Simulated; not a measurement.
A set of 12 reactions (bond dissociation), with CCSD(T)/CBS values in kJ/mol:

```json
{"reaction": "`CC(C)[SiH]` → `C[CH]C`• + `[SiH]`•", "ΔE": "292.7"}
{"reaction": "`CC(C)(F)F` → `C[C](F)F`• + `[CH3]`•", "ΔE": "426.3"}
{"reaction": "`C[SiH](O)[O][GeH2][OH]` → `[CH3]`• + `O[SiH][O][GeH2][OH]`•", "ΔE": "415.9"}
{"reaction": "`CCOCN` → `[CH2]N`• + `CC[O]`•", "ΔE": "380.7"}
{"reaction": "`[SiH3]O[SiH2]S` → `[SH]`• + `[SiH2]O[SiH3]`•", "ΔE": "407.4"}
{"reaction": "`BS` → `[BH2]`• + `[SH]`•", "ΔE": "494.0"}
{"reaction": "`OB(Br)O[SiH3]` → `[SiH3]O[B]Br`• + `[OH]`•", "ΔE": "634.9"}
{"reaction": "`C#C[O][GeH2][CH3]` → `[CH3][GeH2]`• + `C#C[O]`•", "ΔE": "293.3"}
{"reaction": "`[Cl][AlH][Cl]` → `[Cl][Al][Cl]`• + H•", "ΔE": "370.7"}
{"reaction": "`COC(C)C` → `C[CH]C`• + `C[O]`•", "ΔE": "389.6"}
{"reaction": "`C[SiH](F)[SeH]` → `[CH3]`• + `F[SiH][SeH]`•", "ΔE": "412.3"}
{"reaction": "`CO[SiH](C)O` → `C[O]`• + `C[SiH]O`•", "ΔE": "529.2"}
```

Gas-phase electronic energies from the program, PBE0-D4/def2-TZVP geometries. CBS: MP2 limit from def2 TZ/QZ plus the TZ coupled-cluster correction, frozen cores. Small cases extrapolate CCSD(T) itself. Functionals use def2-TZVPP. B3LYP here is the variant with VWN-RPA as its local correlation; programs differ in this. Open shells (•) are unrestricted, without spin–orbit coupling. For Br, Ge, Se outer-core shells are correlated without core-valence functions, so the limit isn't a true one: a few kJ/mol of doubt a bond, and 10 to 20 or more in all where bonds break to atoms. Scalar relativity is left out up to krypton. Each species was taken in one conformer, which may not be the lowest.

(1) Give the mean, mean absolute and largest difference (level minus CCSD(T)/CBS, kJ/mol) for: r2SCAN-D4, PBE0-D4, B3LYP-D4, ωB97M-V, B2PLYP, PBE, PBE0, B3LYP, HF/def2-TZVPP, MP2/def2-TZVPP, SCS-MP2/def2-TZVPP, MP2/def2-QZVPP, SCS-MP2/def2-QZVPP, HF/CBS(def2). (Estimate.)

The largest T1 diagnostic in the set is 0.034, for `[SiH]`• (customary mark 0.045).

CCSD(T)/CBS is a level of theory with its own doubt, and the functionals carry their triple-zeta basis error, so these figures describe this set and don't rank the functionals.

Results:

(1) Computed: 
```
             level    mean  mean absolute  largest
         r2SCAN-D4   -33.6           33.6    -56.4
           PBE0-D4   -21.4           21.5    -40.5
          B3LYP-D4   -28.1           28.1    -41.6
           ωB97M-V    -2.5            7.3    -19.8
            B2PLYP   -22.2           22.2    -29.8
               PBE   -28.6           29.9    -56.6
              PBE0   -27.5           27.5    -47.9
             B3LYP   -39.2           39.2    -56.7
     HF/def2-TZVPP  -130.8          130.8   -169.5
    MP2/def2-TZVPP    10.7           14.1     30.1
SCS-MP2/def2-TZVPP     3.4            7.4     17.2
    MP2/def2-QZVPP    17.0           19.7     35.4
SCS-MP2/def2-QZVPP    10.4           10.7     22.9
      HF/CBS(def2)  -131.4          131.4   -169.6
```

Wall-clock times of runs on species here (2 to 15 atoms): PBE0-D4/def2-TZVPP single point (30 runs), 0.35 to 13 s each on 2 to 4 threads, plus one NVIDIA H100 GPU for 2 of the runs; r2SCAN-D4/def2-TZVPP single point (30 runs), 0.9 to 18 s each on 2 to 4 threads, plus one NVIDIA H100 GPU for 2 of the runs; wB97M-V/def2-TZVPP single point (30 runs), 1.1 to 35 s each on 2 to 4 threads, plus one NVIDIA H100 GPU for 2 of the runs; CCSD(T)/def2-TZVPP single point (30 runs), 1.1 s to 14 min each on 2 to 4 threads, plus one NVIDIA H100 GPU for 6 of the runs; MP2/def2-QZVPP single point (21 runs), 4.7 to 51 s each on 2 to 4 threads, plus one NVIDIA H100 GPU for 4 of the runs; PBE0-D4/def2-TZVP vibrational analysis (25 runs), 1.7 s to 3.9 min each on 2 to 4 threads, plus one NVIDIA H100 GPU for one of the runs. They ran on various AMD EPYC, Arm Neoverse and Intel Xeon processors (where recorded). Some hosts and some GPUs were shared with other jobs. The program was a development build.
